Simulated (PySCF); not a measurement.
Lewis adducts of In(F)3. All species are isolated molecules in the gas phase. One relaxed conformer stands for each flexible species; it need not be the lowest. Strings in code marks are SMILES.

The charge on the central atom (Mulliken) from two functionals at the same geometries (PBE0-D4/def2-SVP), both in PySCF: PBE-D3(BJ)/def2-TZVP and PBE0-D4/def2-TZVP. 

| species | PBE-D3(BJ)/def2-TZVP (e) |
|---|---|
| adduct with NH3 ([In(F)3(NH3)]) | 1.11 |
| adduct with H2O | 1.12 |
| adduct with N(CH3)3 ([In(F)3(N(CH3)3)]) | 1.12 |
| adduct with O(CH3)2 ([In(F)3(O(CH3)2)]) | 1.13 |
| adduct with pyridine | 1.08 |
| adduct with CH3CN ([In(F)3(CH3CN)]) | 1.09 |
| adduct with CH3OH ([In(F)3(CH3OH)]) | 1.14 |

**Question.** What does PBE0-D4/def2-TZVP give for each?

**Answer.** 
- adduct with NH3 ([In(F)3(NH3)]): 1.27
- adduct with H2O: 1.29
- adduct with N(CH3)3 ([In(F)3(N(CH3)3)]): 1.27
- adduct with O(CH3)2 ([In(F)3(O(CH3)2)]): 1.30
- adduct with pyridine: 1.24
- adduct with CH3CN ([In(F)3(CH3CN)]): 1.27
- adduct with CH3OH ([In(F)3(CH3OH)]): 1.30
Over these rows, drawn at random from the members with no instability flagged (it was tested for open shells, ions and some series alone), PBE minus PBE0-D4: mean -0.16 e, from -0.18 e to -0.15 e.
